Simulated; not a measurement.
Cf LII, 47 electrons, occupied as [Kr] 4d10 4f1. All-electron calculation, scalar-relativistic Kohn-Sham, PBE, spin-unpolarised, spherical densities, point nucleus. Program: a radial shooting solver on a logarithmic mesh with Libxc functionals.

Unscreened Slater integrals over Kohn-Sham orbitals (cm^-1).

integral,value
"F0(4f,4f)",737470
"F2(4f,4f)",398020
"F4(4f,4f)",261750
"F6(4f,4f)",192190
"F0(4f,4d)",696400
"F2(4f,4d)",346060
"F4(4f,4d)",224440
"G1(4f,4d)",343310
"G3(4f,4d)",240810
"G5(4f,4d)",178170
"F0(4f,4p)",696670
"F2(4f,4p)",350430
"G2(4f,4p)",270740
"G4(4f,4p)",200870
"F0(4f,4s)",722500
"G3(4f,4s)",255690
"F0(4d,4d)",674160
"F2(4d,4d)",342740
"F4(4d,4d)",233500
"F0(4d,4p)",673570
"F2(4d,4p)",343960
"G1(4d,4p)",427900
"G3(4d,4p)",274110
"F0(4d,4s)",694500
"G2(4d,4s)",345290
"F0(4p,4p)",675000
"F2(4p,4p)",350240
"F0(4p,4s)",695450
"G1(4p,4s)",462160
"F0(4s,4s)",719000

Derived for the open shells (J is the average intra-shell exchange parameter used in DFT+U). 4f: F4/F2 = 0.658, F6/F2 = 0.483, J = (286 F2 + 195 F4 + 250 F6)/6435 = 33090 cm^-1.

Time and hardware: the calculation behind this needed 0.12 s of wall time on one thread (processor not recorded).
